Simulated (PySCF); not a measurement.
Several orderings of computed values.

Each SMILES stands for a single optimised conformer of the isolated species, non-relativistic unless stated. Electronic properties by PySCF.

Dipoles, sizes and rotational constants follow the conformer. The torsions of the flexible species, by atom-mapped SMILES:
- `[CH3:1][Ge:2]([CH3:3])([CH3:4])[c:5]1[cH:6][cH:7][cH:8][cH:9][cH:10]1`: C1–Ge2–C5–C6 1°
- `[CH:1]#[C:2][CH2:3][CH2:4][NH2:5]`: C2–C3–C4–N5 64°, H–N5–C4–C3 -178°, H–N5–C4–C3 -61°
- `[CH3:1][C:2]1([c:3]2[c:4]([F:5])[c:6]2=[O:7])[CH2:8][CH2:9][CH2:10]1`: C1–C2–C3–C4 -2°
- `[NH2:1][CH2:2][C@H:3]1[CH:4]=[N:5]1`: N1–C2–C3–C4 -135°, H–N1–C2–C3 55°, H–N1–C2–C3 -61°
- `[NH2:1][C@H:2]1[C@H:3]2[CH2:4][C@@H:5]12`: H–N1–C2–C3 -156°, H–N1–C2–C3 86°
- `[SiH3:1][N:2]([SiH3:3])[GeH2:4][GeH2:5][GeH3:6]`: Si1–N2–Ge4–Ge5 77°, N2–Ge4–Ge5–Ge6 -61°
- `[CH2:1]=[C:2]=[C:3]([CH3:4])[C:5]([NH2:6])=[O:7]`: C2–C3–C5–N6 1°, H–N6–C5–C3 0°, H–N6–C5–C3 -179°
- `[CH2:1]=[CH:2][C:3](=[CH2:4])[NH:5][CH:6]=[O:7]`: C1–C2–C3–C4 180°, C2–C3–N5–C6 180°, C3–N5–C6–O7 0°
- `[H]/[N:1]=[CH:2]\[C@@H:3]1[CH2:4][NH:5]1`: N1–C2–C3–C4 67°

(1) Rank by lowest triplet excitation (Tamm–Dancoff), lowest first (TDA wB97X-D/def2-SVPD at PBE0-D3(BJ)/def2-SVP geometries).
A. `CN->B(C)(C)C`
B. `CC1(C2=C(F)C2=O)CCC1`
C. `c1c[c](ccc1)[Ge]([CH3])([CH3])[CH3]`
D. `C#CCCN`

(2) Rank by lowest singlet excitation, highest first (TDDFT wB97X-D/def2-SVPD at PBE0-D3(BJ)/def2-SVP geometries).
A. `C=C=C(C)C(N)=O`
B. `NC[C@H]1C=N1`
C. `N[C@H]1[C@@H]2[C@H]1C2`
D. `CC1(c2c(F)c2=O)CCC1`
E. `[SiH3][N]([SiH3])[GeH2][GeH2][GeH3]`
F. `C#CCCN`
G. `[CH3][Ge]([CH3])([CH3])[c]1ccccc1`

(3) By how much do the two ends of that ranking differ?

(4) Rank by HOMO energy, highest first (wB97X-D/def2-SVPD at PBE0-D3(BJ)/def2-SVP geometries).
A. `N[C@H]1[C@H]2C[C@@H]12`
B. `C=C=C(C)C(N)=O`
C. `C1=N[C@H]1CN`
D. `CC1(c2c(F)c2=O)CCC1`
E. `C=C(NC=O)C=C`
F. `C1N[C@@H]1/C=N\[H]`

(5) Rank by HOMO–LUMO gap, highest first (wB97X-D/def2-SVPD at PBE0-D3(BJ)/def2-SVP geometries).
A. `C=C=C(C)C(N)=O`
B. `N[C@H]1[C@H]2C[C@@H]12`
C. `C#CCCN`
D. `NC[C@H]1C=N1`
E. `C=CC(=C)NC=O`
F. `[H]/N=C\[C@@H]1CN1`
G. `CC1(c2c(F)c2=O)CCC1`
H. `CN->B(C)(C)C`

(6) Rank by vertical ionisation energy, highest first (ΔSCF wB97X-D/def2-SVPD at PBE0-D3(BJ)/def2-SVP geometries).
A. `[SiH3][N]([SiH3])[GeH2][GeH2][GeH3]`
B. `[C@H]1(/C=N\[H])NC1`
C. `C=CC(=C)NC=O`
D. `NC[C@H]1C=N1`

(7) By how much do the two ends of that ranking differ?

(8) Rank by smallest rotational constant, lowest first (PBE0-D3(BJ)/def2-SVP).
A. `C=CC(=C)NC=O`
B. `[SiH3][N]([SiH3])[GeH2][GeH2][GeH3]`
C. `C1C(CC1)(c1c(c1=O)F)C`
D. `[C@@H]1(C=N1)CN`
E. `C=C=C(C)C(N)=O`

Results:

(1) C (4.16 eV), B (4.83 eV), D (5.47 eV), A (6.84 eV).

(2) C (6.90 eV), F (6.57 eV), E (5.65 eV), G (5.41 eV), D (5.26 eV), B (5.10 eV), A (4.96 eV).

(3) By 1.94 eV, between `N[C@H]1[C@H]2C[C@@H]12` and `C=C=C(C)C(N)=O`.

(4) E (-8.52 eV), C (-8.88 eV), A (-9.00 eV), D (-9.11 eV), B (-9.29 eV), F (-9.49 eV).

(5) B (11.58 eV), C (11.22 eV), F (11.06 eV), H (10.81 eV), G (10.34 eV), A (10.16 eV), D (10.02 eV), E (9.04 eV).

(6) B (9.92 eV), D (9.36 eV), A (8.76 eV), C (8.64 eV).

(7) By 1.28 eV, between `[H]/N=C\[C@@H]1CN1` and `C=CC(=C)NC=O`.

(8) B (0.336 GHz), C (0.730 GHz), A (1.350 GHz), E (1.449 GHz), D (3.090 GHz).

Wall time of the runs: PBE0-D3(BJ)/def2-SVP geometry optimisation (5 runs, 11 to 19 atoms), 11 s to 14 min each; TDDFT wB97X-D/def2-SVPD (10 runs, 11 to 24 atoms), 43 s to 12 min each. They ran on one thread of various Arm Neoverse and Intel Xeon processors (where recorded). The times give a sense of scale, and aren't a controlled comparison. Some hosts were shared with other jobs.
